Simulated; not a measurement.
A set of 12 reactions (hydrolysis), with CCSD(T)/CBS values in kJ/mol:

```
                                                                 reaction      ΔE
                                               `BCCI` + H₂O → `BCCO` + HI    53.4
                                        `C=C(F)BS` + H₂O → `OBS` + `C=CF`   -90.4
                                         `NB(F)Cl` + H₂O → `NB(O)F` + HCl   -26.5
                       `C[N](C)[AlH][SH]` + H₂O → `[OH][AlH][SH]` + `CNC`   -44.3
`[OH][Al]([OH])[CH]1B[SiH2]1` + H₂O → `[OH][Al]([OH])[OH]` + `B1C[SiH2]1`   -61.2
                             `[NH2][Cd][Cl]` + H₂O → `[OH][Cd][Cl]` + NH₃   -10.7
                          `FCO[SiH2][SeH]` + H₂O → `O[SiH2][SeH]` + `OCF`     2.1
                                  `CCCCCCCC=O` + H₂O → `O=CCO` + `CCCCCC`    48.2
                       `CO[Si](O)(Cl)Cl` + H₂O → `O[Si](O)(Cl)Cl` + CH₃OH     8.9
                                    `BCO/C=N/C` + H₂O → `C/N=C/O` + `BCO`    15.9
                   `[OH][Mg][O][SiH3]` + H₂O → `[OH][Mg][OH]` + `O[SiH3]`    42.6
                    `OB(S)[SiH2][SiH3]` + H₂O → `OB(O)S` + `[SiH3][SiH3]`  -124.2
```

Isolated molecules relaxed with PBE0-D4/def2-TZVP; ΔE leaves out vibrations. CCSD(T)/CBS adds triple-zeta CCSD(T) − MP2 to the extrapolated MP2 energy (def2 sets, frozen cores). This one scheme is used for every species. Double bonds are as drawn, so ΔE can hold a change between cis and trans. DFT in def2-TZVPP. def2 core potentials past Kr. For Cd, I, Mg, Se outer-core shells are correlated without core-valence functions, which leaves a few kJ/mol of doubt a bond. Scalar relativity is left out up to krypton. One conformer a species, not always the lowest. Close contacts that the SMILES don't draw, and that count in the energies: O···B 1.68 Å in `BCO`.

**Question.** Give the mean, mean absolute and largest difference (level minus CCSD(T)/CBS, kJ/mol) for: PBE-D4, r2SCAN-D4, ωB97X-V, ωB97M-V, B2PLYP, PBE, PBE0, CCSD/def2-TZVPP, CCSD(T)/def2-TZVPP, MP2/def2-QZVPP, SCS-MP2/def2-QZVPP, HF/CBS(def2), MP2/CBS(def2), CCSD/CBS(def2). (Best estimate.)

**Answer.** The calculation gave: 
```json
{"level": "PBE-D4", "mean": "-2.8", "mean absolute": "7.0", "largest": "-14.4"}
{"level": "r2SCAN-D4", "mean": "-5.6", "mean absolute": "5.8", "largest": "-12.9"}
{"level": "ωB97X-V", "mean": "-6.6", "mean absolute": "6.6", "largest": "-18.7"}
{"level": "ωB97M-V", "mean": "-6.1", "mean absolute": "6.1", "largest": "-15.3"}
{"level": "B2PLYP", "mean": "-8.2", "mean absolute": "8.2", "largest": "-16.6"}
{"level": "PBE", "mean": "-6.7", "mean absolute": "8.1", "largest": "-18.0"}
{"level": "PBE0", "mean": "-6.2", "mean absolute": "6.6", "largest": "-15.2"}
{"level": "CCSD/def2-TZVPP", "mean": "-5.2", "mean absolute": "5.4", "largest": "-13.1"}
{"level": "CCSD(T)/def2-TZVPP", "mean": "-3.3", "mean absolute": "3.6", "largest": "-9.6"}
{"level": "MP2/def2-QZVPP", "mean": "1.2", "mean absolute": "2.4", "largest": "8.2"}
{"level": "SCS-MP2/def2-QZVPP", "mean": "-2.4", "mean absolute": "2.5", "largest": "-8.4"}
{"level": "HF/CBS(def2)", "mean": "-14.4", "mean absolute": "17.9", "largest": "-37.3"}
{"level": "MP2/CBS(def2)", "mean": "2.6", "mean absolute": "3.0", "largest": "12.0"}
{"level": "CCSD/CBS(def2)", "mean": "-1.9", "mean absolute": "2.5", "largest": "-5.2"}
```

The largest T1 diagnostic in the set is 0.015, for `[OH][Cd][Cl]` (customary mark 0.02).

CCSD(T)/CBS is a level of theory with its own doubt, and the functionals carry their triple-zeta basis error, so these figures describe this set and don't rank the functionals.

Wall-clock times of runs on species here (2 to 25 atoms): PBE-D4/def2-TZVPP single point (37 runs), 0.25 to 14 s each on 2 to 4 threads, plus one NVIDIA H100 GPU for 4 of the runs; r2SCAN-D4/def2-TZVPP single point (37 runs), 0.45 to 13 s each on 2 to 4 threads, plus one NVIDIA H100 GPU for 4 of the runs; CCSD(T)/def2-QZVPP single point (7 runs), 0.95 to 87 s each on 2 to 4 threads, plus one NVIDIA H100 GPU for one of the runs; wB97M-V/def2-TZVPP single point (37 runs), 0.55 to 19 s each on 2 to 4 threads, plus one NVIDIA H100 GPU for 4 of the runs; PBE0-D4/def2-TZVP relaxation (37 runs), 0.65 s to 1.9 min each on 2 to 4 threads, plus one NVIDIA H100 GPU for 4 of the runs; PBE0-D4/def2-TZVP vibrational analysis (29 runs), 0.8 s to 4.1 min each on 2 to 4 threads. They ran on various AMD EPYC, Arm Neoverse and Intel Xeon processors (where recorded). Some hosts and some GPUs were shared, so the times are rough. The program was a development build.
